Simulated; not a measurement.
Someone proposes this structure and relaxes it. Mo(O)2(OH), start shape: trigonal planar.

```xyz
5

Mo    -0.5555     0.0035    -0.0011
O     -1.3739    -1.4140    -0.0011
O     -1.3741     1.4213    -0.0011
O      1.1692     0.0035    -0.0011
H      2.1343    -0.0143     0.0044
```
Charge 0, spin multiplicity 2.

### Question
Where does a relaxation with PBE0/def2-TZVP with def2 ECPs, unrestricted take it?

### Answer
After 34 energy evaluations the energy has fallen by 15.1 kcal/mol and the intended bonds are there, in a shape that is pyramidal, angles summing to 348°. The end point (C1): minimum.

Final geometry:
Bond lengths (Å): Mo1–O2 1.680, Mo1–O3 1.680, Mo1–O4 1.871, O4–H5 0.959; angles (°): O2–Mo1–O3 112.0, O2–Mo1–O4 116.7, O3–Mo1–O4 119.7, Mo1–O4–H5 131.4.

At the end point <S²> = 0.76. Spin–orbit coupling is left out, which matters for heavy atoms. The multiplicity was held at 2; other spin states were not compared, and one may lie lower. Bonds are judged by distance (1.2 times the sum of covalent radii, 1.32 for bridging hydrogen, 1.5 where pieces are held stiffly; atoms across a flat four-ring of two O, N, S or halogen bridges, and doubly bridged s-block atoms, are not joined).
